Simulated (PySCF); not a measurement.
H6Al2O2, singlet, at a GFN2-xTB geometry (such geometries of metal compounds can be far from the true shape), atoms displaced at random by about 0.02 Å a coordinate. Base run: HF/STO-3G (PySCF).

The PySCF input:
```python
from pyscf import gto, scf
from pyscf.geomopt import geometric_solver

mol = gto.M(
    atom='''
Al    1.39688092    0.17319047   -0.03890904
Al   -1.38313885   -0.18208006   -0.00860793
O    -0.13040760    1.20643767    0.00184848
H    -0.25867699    2.14614810    0.00207630
H     2.05650739    0.22598875    1.38088773
H     2.06632449    0.23418692   -1.33897067
O     0.16055732   -1.18120852   -0.00949850
H     0.26215155   -2.14905826   -0.02551538
H    -2.08721368   -0.19885910    1.35623333
H    -2.06961193   -0.23484309   -1.35159960
''',
    basis='sto-3g',
    verbose=3,
)

def method(m):
    mf = scf.RHF(m)
    return mf

conv, mol_eq = geometric_solver.kernel(method(mol), maxsteps=100)
print('optimisation converged:', conv)
print(mol_eq.tostring(format='xyz'))
mf = method(mol_eq)
mf.kernel()
```

The base run was repeated with changes; each row names its change, and settings that it needs were set with it.

| change | ΔE vs base (kJ/mol) | optimiser steps | core-seconds (rough) |
|---|---|---|---|
| base | 0.00 | 42 | 90 |
| trust = 0.02 | 0.00 | 37 | 60 |
| coordsys = cart | 3.38 | 15 | 30 |
| coordsys = prim | 0.90 | 29 | 50 |
| coordsys = dlc | 0.00 | 42 | 100 |
| convergence_set = GAU_LOOSE | 0.00 | 42 | 90 |
| coordsys = hdlc | 3.38 | 8 | 20 |
